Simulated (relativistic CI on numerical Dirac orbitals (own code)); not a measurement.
Radial Dirac CI calculation of No²⁷⁺.

Command:

```sh
python run_levels.py task.json out
```

Input:

```
atom No  Z=102  charge=27  electrons=75
nucleus A=259  rms_radius_fm=5.8989
hamiltonian dirac-coulomb  breit=on  qed=on  c_scale=1
orbitals kli  potential=per-configuration
slater_scale 1
correlation none
mixing on
grid step=0.0125 r_max=7.2
scf mixing=0.4 start=green max_iterations=150 tolerance=2e-08 node_fill=0.05
configurations
  [Xe] 4f14 5d7
  [Kr] 4d10 4f14 5s2 5p5 5d8
end
```

Output:

```
SCF 1: [Xe] 4f14 5d7
 iter      energy (Ha)   residual   last orbital (Ha)
    1    -35950.631401   8.65e+00    -55.94811
    2    -36346.819992   4.18e+00    -41.03642
    3    -36455.684994   4.75e-01    -30.06687
    4    -36457.482092   3.31e-01    -30.45952
    5    -36458.112486   1.78e-02    -29.61289
    6    -36458.112817   5.33e-03    -29.58815
    7    -36458.113795   5.01e-04    -29.58602
    8    -36458.113840   4.04e-05    -29.58670
    9    -36458.113840   2.58e-05    -29.58668
   10    -36458.113838   3.88e-07    -29.58664
   11    -36458.113838   1.49e-07    -29.58664
   12    -36458.113838   1.87e-10    -29.58664
SCF 2: [Kr] 4d10 4f14 5s2 5p5 5d8
 iter      energy (Ha)   residual   last orbital (Ha)
    1    -35942.814514   8.65e+00    -55.94811
    2    -36339.662136   4.18e+00    -41.02081
    3    -36448.540985   4.73e-01    -30.05941
    4    -36450.313228   3.27e-01    -30.45911
    5    -36450.929596   1.75e-02    -29.61528
    6    -36450.930134   5.29e-03    -29.59106
    7    -36450.931056   4.71e-04    -29.58897
    8    -36450.931095   3.99e-05    -29.58959
    9    -36450.931095   2.43e-05    -29.58957
   10    -36450.931093   3.74e-07    -29.58953
   11    -36450.931093   1.50e-07    -29.58953
   12    -36450.931093   1.89e-10    -29.58953
orbital energies (Ha): 4d5/2 -65.0019  4f5/2 -50.1186  4f7/2 -49.3350  5s -42.8452  5p1/2 -39.7142  5p3/2 -35.1281  5d3/2 -30.3602  5d5/2 -29.5866
configuration averages (Ha): Dirac-Coulomb, Breit, QED
  5p6 5d7                     -36458.113838   55.131082   39.651024
  5p5 5d8                     -36450.931093   55.095481   39.642309
levels: no., configuration, term, J, E (cm-1), weight
   1 5p6 5d7                4F   9/2              0.0  0.58
   2 5p6 5d7                2P   3/2          28133.2  0.49
   3 5p6 5d7                2D   5/2          44755.9  0.50
   4 5p6 5d7                4F   7/2         155014.8  0.85
   5 5p6 5d7                2H   9/2         172612.7  0.36
   6 5p6 5d7                4P   3/2         176935.7  0.36
   7 5p6 5d7                4P   5/2         181578.0  0.58
   8 5p6 5d7                4P   1/2         186009.9  0.51
   9 5p6 5d7                2H   11/2        192958.1  1.00
  10 5p6 5d7                2F   7/2         207058.3  0.54
  11 5p6 5d7                2F   5/2         216034.8  0.61
  12 5p6 5d7                2D   3/2         257479.9  0.89
  13 5p6 5d7                4F   5/2         328574.6  0.63
  14 5p6 5d7                4P   3/2         336961.1  0.37
lowest total energy -36364.347703 Ha
end: converged
```
